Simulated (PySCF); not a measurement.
# Ionisation energy of Ac(72+) by level of theory

Ac(72+) [Ne] 3s2 3p5 (2P) → Ac(73+) [Ne] 3s2 3p4 (3P), as a difference of total energies. Calculation: PySCF 2.14, in an uncontracted even-tempered set (17 s from 23 bohr⁻², ratio 2.5; 13 p from 30 bohr⁻², ratio 2.5; 4 d from 120 bohr⁻², ratio 2.7; 4 f from 180 bohr⁻², ratio 2.7); scalar relativity by spin-free X2C-1e. Correlated levels: outer shells: 1s2 frozen; virtual orbitals above 40 to 60 times the deepest correlated orbital energy dropped. The calculations carry no spin-orbit coupling.

```json
{"method": "UHF", "ionisation energy (eV)": "9384.3"}
{"method": "LDA", "ionisation energy (eV)": "9385.5"}
{"method": "PBE", "ionisation energy (eV)": "9387.2"}
{"method": "PBE0", "ionisation energy (eV)": "9387.0"}
{"method": "r2SCAN", "ionisation energy (eV)": "9387.9"}
{"method": "PW91", "ionisation energy (eV)": "9388.3"}
{"method": "B97-3", "ionisation energy (eV)": "9386.8"}
{"method": "MP2 (outer shells)", "ionisation energy (eV)": "9385.6"}
{"method": "SCS-MP2 (outer shells)", "ionisation energy (eV)": "9385.5"}
```

Spin-orbit coupling is strong in these open shells (close to jj coupling). The scalar numbers leave it out and a first-order estimate fails, so it can dominate the gap to the real levels.

Breit and QED terms and the two-electron picture change are absent.

For comparison: 9120 ± 70 eV (theoretical estimate listed by NIST; NIST Atomic Spectra Database, ionization energies).
